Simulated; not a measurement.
The gradient vanishes at this geometry of ZrH3 (point group D3h).

```xyz
4

Zr     0.0001     0.0000     0.0000
H     -0.9301     0.0000     1.6110
H     -0.9301     0.0000    -1.6110
H      1.8603     0.0000     0.0000
```
Charge 0, spin multiplicity 2.

Question: Is this stationary point a minimum or a saddle point for PBE0-D3(BJ)/def2-TZVP with def2 ECPs, unrestricted? Give the evidence from the Hessian.

Answer: First-order saddle, 198i cm⁻¹. Vibrational wavenumbers (cm⁻¹): 198i, 704, 704, 1642, 1642, 1669. The lowest imaginary mode moves mainly H2, H3, H4. Stepping along it and relaxing lowers the energy by 1.12 kJ/mol: the bonds are kept, in a shape that is pyramidal, angles summing to 350° (that point against this one: another conformation or arrangement), and the point group is then C3v (minimum). The finite-difference Hessian keeps the D3 coordination weights fixed. At the final point <S²> = 0.75. Spin–orbit coupling is left out, which matters for heavy atoms. The multiplicity was held at 2; other spin states were not compared, and one may lie lower.
